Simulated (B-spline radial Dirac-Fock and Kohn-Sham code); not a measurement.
Scattering functions of Mt⁹⁷⁺

System: meitnerium as Mt⁹⁷⁺ in the configuration [Ne] 3s2 (predicted ground configuration).

Model: relativistic Hartree-Fock (Dirac-Fock) wave functions, averaged over the configuration. Program: a radial finite-basis atomic code. f₀ is the Fourier transform of the spherical electron density, S the Waller-Hartree incoherent function, and s = sin θ/λ. The electron scattering factor follows from the Mott-Bethe formula f_e = 0.023934 Å⁻¹·(Z − f₀)/s².

```tsv
s (Å⁻¹)	f₀	S	f_e (Å)
0	12.000	0.000	–
0.05	11.999	0.001	928.647
0.1	11.997	0.005	232.167
0.15	11.993	0.012	103.190
0.2	11.987	0.021	58.048
0.25	11.980	0.032	37.153
0.3	11.972	0.046	25.803
0.35	11.961	0.063	18.959
0.4	11.949	0.082	14.518
0.45	11.936	0.103	11.472
0.5	11.921	0.127	9.294
0.6	11.887	0.181	6.456
0.7	11.847	0.245	4.745
0.8	11.801	0.317	3.635
0.9	11.749	0.396	2.874
1	11.692	0.483	2.329
1.1	11.629	0.577	1.926
1.2	11.562	0.677	1.620
1.4	11.412	0.892	1.192
1.6	11.245	1.123	0.914
1.8	11.062	1.366	0.723
2	10.865	1.614	0.587
2.5	10.329	2.238	0.378
3	9.754	2.829	0.264
3.5	9.169	3.371	0.195
4	8.594	3.864	0.150
5	7.532	4.750	0.097
6	6.612	5.556	0.068
```

f₀ starts at the number of electrons, 12. The sum of ⟨r²⟩ over the electrons is 0.04307 bohr². For an ion f_e diverges as s goes to zero, because of the net charge.

Values without a named source are computed, but for edge energies of neutral atoms, which are taken from tables.
